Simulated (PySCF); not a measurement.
# Lr⁺: ionisation energy

Lr⁺ [Rn] 5f14 7s2 (1S) → Lr²⁺ [Rn] 5f14 7s1 (2S), as a difference of total energies. All numbers are calculated (PySCF 2.14, scalar relativity by spin-free X2C-1e, in cc-pVDZ-X2C). Correlated levels: valence: [Xe] 4f14 5d10 frozen. The calculations carry no spin-orbit coupling.

Q: Order these methods by the ionisation energy they give, lowest first.
A. MP2 (valence)
B. SCS-MP2 (valence)
C. CCSD (valence)
D. CCSD(T) (valence)

A: C (14.117 eV), D (14.219 eV), B (14.284 eV), A (14.367 eV).

Errors of the correlated levels include the incompleteness of this basis and the frozen core.

For comparison: 14.54 ± 0.04 eV (theoretical estimate listed by NIST; NIST Atomic Spectra Database, ionization energies).
